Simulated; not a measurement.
Values are calculated unless marked as measured or tabulated.
Species: Cd XLI. Configuration: [He] 2s2 2p3.5 3p0.5 (fractional occupations, a model configuration). Code: a radial shooting solver on a logarithmic mesh with Libxc functionals. Model: scalar-relativistic Kohn-Sham, XLYP, spin-polarised, spherical densities, point nucleus; open shells are filled with parallel spins first (spin-orbit coupling, left out, can overturn this in heavy ions).

Unscreened Slater integrals over Kohn-Sham orbitals (cm^-1). They are taken over the spin-up orbitals.

integral     value
F0(3p,3p)   688870
F2(3p,3p)   345170
F0(3p,2p)   906970
F2(3p,2p)   239930
G0(3p,2p)    94637
G2(3p,2p)   105850
F0(3p,2s)   876910
G1(3p,2s)    76177
F0(3p,1s)  1051800
G1(3p,1s)   119300
F0(2p,2p)  1823000
F2(2p,2p)   870720
F0(2p,2s)  1664000
G1(2p,2s)   937110
F0(2p,1s)  2467500
G1(2p,1s)   478410
F0(2s,2s)  1564700
F0(2s,1s)  2199300
G0(2s,1s)   222000
F0(1s,1s)  6821800

Derived for the open shells (J is the average intra-shell exchange parameter used in DFT+U). 2p: J = F2/5 = 174100 cm^-1. 3p: J = F2/5 = 69030 cm^-1.

Cost: the calculation behind this took 0.15 s of wall time on one thread (processor not recorded).
